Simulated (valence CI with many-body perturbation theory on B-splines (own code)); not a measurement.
## Sensitivity of CI+MBPT for Cf XXVIII

Calculated by configuration interaction combined with many-body perturbation theory (CI+MBPT): three valence electrons over a frozen Dirac-Fock core [Xe] 4f14, a basis of 6 s, 6 p, 5 d, 5 f, 1 g functions for each j, with the one-electron correlation potential Σ1 (screened to all orders), the two-electron term Σ2, the three-electron term Σ3, Breit, model QED; selected single and double excitations, second order for the rest, scaled by the run's own slope (own B-spline code, finite nucleus).

No measured spectrum was set against this ion. As an estimate, large intervals hold to a few tenths of a per cent, small ones and those within an open d or f shell to about a per cent. Only levels of the ground parity were solved; by the run's estimate the other parity begins above the list, which can be wrong where configurations are misplaced.

The reference run has the lowest level (5d3/2^3) J=3/2 and an ionisation energy of 779.388 eV. Its largest variational space holds 2344 state functions.

Levels are named by their leading jj configuration (3d3/2^4 stands for four electrons in 3d with j = 3/2), which in mixed levels can hold well under half, so a name can repeat and another be missing. Letters in brackets count levels of one name in rising energy.

Changed runs:
A. orbitals per symmetry with explicit Σ2 and valence Breit (the others get mean screening factors) 5 → 7
B. hole-hole ladder in Σ2 on → off; box radius (bohr) 6.7303 → 2.43
C. highest l in the core sums 6 → 4
D. correlating orbitals by l 3 3 3 3 1 → 2 2 1 1 0; natural orbitals for correlation on → off (bad on purpose)

Excitation energies of the reference run in cm⁻¹, and shifts in cm⁻¹:

```
                    Level  Reference         A       B       C       D
(5d3/2^2 5d5/2) J=5/2 [a]     117139      +2.8   -1106    +1.0    -469
    (5d3/2^2 5d5/2) J=3/2     128597      +0.8    -403     +61     -34
    (5d3/2^2 5d5/2) J=7/2     138416      +0.3   -1083    +124    +169
    (5d3/2^2 5d5/2) J=9/2     139372      -0.4   -1652    +193    +365
    (5d3/2^2 5d5/2) J=1/2     139440      -0.5    +122     +85    +241
(5d3/2^2 5d5/2) J=5/2 [b]     184284      -3.8   +1083    +257    +872
(5d3/2 5d5/2^2) J=7/2 [a]     253149      +2.2   -1336    -1.2    -285
    (5d3/2 5d5/2^2) J=9/2     263214      +1.3   -1717     +88     -37
(5d3/2 5d5/2^2) J=3/2 [a]     271330         0    +322    +7.1     +40
    (5d3/2 5d5/2^2) J=1/2     277123      -1.7    +480     +11    +437
(5d3/2 5d5/2^2) J=5/2 [a]     279471      -0.1    -176    +166    +310
   (5d3/2 5d5/2^2) J=11/2     282812      -1.5   -2125    +265    +672
   Ionisation energy (eV)    779.388  +0.00057  -0.235  +0.156  -0.097
```

Cost: 5 timed runs behind this needed 43 to 56 s of wall time each (median 48 s), on one thread of Arm Neoverse V1. The hosts were shared with other jobs.
